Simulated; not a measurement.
A set of 12 reactions (ligand exchange), with CCSD(T)/CBS values in kJ/mol:

```csv
reaction,ΔE
`[SiH3][GeH2][SiH2][GeH2][SiH2][GeH3]` + `BO` → `B[O][GeH3]` + `[SiH3][GeH2][SiH2][GeH2][SiH3]`,6.0
`[F][GeH]([F])[SeH]` + CH₃SH → `C[S][GeH]([F])[F]` + H₂Se,7.2
`N[SiH2]S[SiH2]F` + `[OH][GeH3]` → `F[SiH2][O][GeH3]` + `N[SiH2]S`,-55.0
`ClC[SiH2][GaH2]` + H₂S → `S[SiH2][GaH2]` + `CCl`,-53.6
`[SiH3][GeH2][SiH2][GeH2][SiH2][GeH3]` + H₂Se → `[GeH3][SeH]` + `[SiH3][GeH2][SiH2][GeH2][SiH3]`,-28.1
`[SiH3][CH2][SbH2]` + NH₃ → `[NH2][SbH2]` + `C[SiH3]`,10.6
`O[SiH](F)[SiH3]` + `N=CCF` → `FC/C=N\[SiH3]` + `O[SiH2]F`,-35.2
`O=C=[N][Hf]([F])([F])[F]` + HBr → `[F][Hf]([F])([F])[Br]` + `N=C=O`,-25.5
`C[CH2][In]([F])[F]` + CH₃SH → `C[S][In]([F])[F]` + `CC`,-87.7
`CC[SiH3]` + `C[SiH2][TeH]` → `C[SiH2][Te][SiH3]` + `CC`,-76.1
`S[SiH2][GeH3]` + CH₃OH → `C[O][GeH3]` + `[SiH3]S`,-1.9
`BC(C)[SeH]` + `C=C[NH][GeH3]` → `B[N]([GeH3])C=C` + `CC[SeH]`,-150.6
```

Gas-phase electronic energies from the program, PBE0-D4/def2-TZVP geometries. CCSD(T)/CBS is the MP2 limit (def2-TZVPP, def2-QZVPP) plus CCSD(T) − MP2 in def2-TZVPP, frozen cores. This one scheme is used for every species. Functionals use def2-TZVPP. B3LYP here is the variant with VWN-RPA as its local correlation; programs differ in this. def2 core potentials past Kr. For Br, Ga, Ge, Hf, In, Sb, Se, Te outer-core shells are correlated without core-valence functions, which leaves a few kJ/mol of doubt a bond. Scalar relativity is left out up to krypton. One conformer a species, not always the lowest. Close contacts that the SMILES don't draw, and that count in the energies: Ga···Cl 2.76 Å in `ClC[SiH2][GaH2]`.

(1) Give the mean, mean absolute and largest difference (level minus CCSD(T)/CBS, kJ/mol) for: PBE-D4, B3LYP-D4, ωB97M-V, B2PLYP, PBE, r2SCAN, PBE0, HF/def2-TZVPP, MP2/def2-TZVPP, SCS-MP2/def2-TZVPP, CCSD/def2-TZVPP, CCSD(T)/def2-TZVPP, MP2/CBS(def2), CCSD/CBS(def2). (An estimate is asked.)

The largest T1 diagnostic in the set is 0.018, for `N=C=O` (customary mark 0.02).

CCSD(T)/CBS is a level of theory with its own doubt, and the functionals carry their triple-zeta basis error, so these figures describe this set and don't rank the functionals.

Answers

(1) The program gave:
| level | mean | mean absolute | largest |
| --- | --- | --- | --- |
| PBE-D4 | 5.1 | 7.2 | 18.6 |
| B3LYP-D4 | -1.0 | 2.5 | -8.0 |
| ωB97M-V | -0.6 | 2.9 | -6.8 |
| B2PLYP | -3.9 | 5.7 | -12.3 |
| PBE | 3.5 | 7.2 | 18.6 |
| r2SCAN | -0.8 | 3.8 | -9.1 |
| PBE0 | 1.9 | 6.2 | 13.4 |
| HF/def2-TZVPP | -12.2 | 16.9 | -34.8 |
| MP2/def2-TZVPP | -2.3 | 3.4 | -10.9 |
| SCS-MP2/def2-TZVPP | -4.4 | 5.9 | -15.1 |
| CCSD/def2-TZVPP | -1.1 | 3.9 | -8.1 |
| CCSD(T)/def2-TZVPP | -0.2 | 2.5 | -5.6 |
| MP2/CBS(def2) | -2.2 | 3.4 | -11.2 |
| CCSD/CBS(def2) | -0.9 | 2.1 | -4.7 |

Wall-clock times of runs on species here (2 to 20 atoms): PBE-D4/def2-TZVPP single point (43 runs), 0.2 to 9.5 s each on 2 to 6 threads, plus one NVIDIA H100 GPU for 3 of the runs; B3LYP-D4/def2-TZVPP single point (43 runs), 0.25 to 12 s each on 2 to 6 threads, plus one NVIDIA H100 GPU for 3 of the runs; wB97M-V/def2-TZVPP single point (43 runs), 0.7 to 31 s each on 2 to 6 threads, plus one NVIDIA H100 GPU for 3 of the runs; MP2/def2-QZVPP single point (31 runs), 4.8 to 52 s each on 2 to 6 threads, plus one NVIDIA H100 GPU for 3 of the runs; CCSD(T)/def2-QZVPP single point (11 runs), 6.5 s to 4.8 min each on 2 to 4 threads; PBE0-D4/def2-TZVP vibrational analysis (37 runs), 2.9 s to 5 min each on 2 to 4 threads. They ran on various AMD EPYC, Arm Neoverse and Intel Xeon processors (where recorded). Some hosts and some GPUs were shared, and the program was a development build.
